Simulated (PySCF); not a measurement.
## Radial density of Bh⁸³⁺ (bohrium, charge +83)

B3LYP, [Ar] 3d6, high-spin 5D determinant. All numbers are calculated (PySCF 2.14, the spin-free X2C one-electron Hamiltonian (Gaussian nucleus), in an even-tempered Gaussian basis (16 s from 32 bohr⁻², ratio 2.5; 13 p from 41 bohr⁻², ratio 2.5; 7 d from 41 bohr⁻², ratio 2.5; 4 f from 150 bohr⁻², ratio 2.7; 3 g from 230 bohr⁻², ratio 2.7)).

```
r (bohr)  4πr²ρ (e/bohr)  4πr²(ρα − ρβ)
  0.0150           138.6         0.2076
  0.0253           193.7         1.9571
  0.0426           183.3        11.8048
  0.0716           126.4        34.7866
   0.120           128.8        31.5229
   0.202           16.62         4.0054
   0.341          0.1137         0.0324
```

Densities and radii are taken from the X2C orbitals without a picture-change correction, which distorts them close to the nucleus.

Spin-orbit coupling is strong in this species (close to jj coupling), so the high-spin LS determinant is a model state, not a physical level.
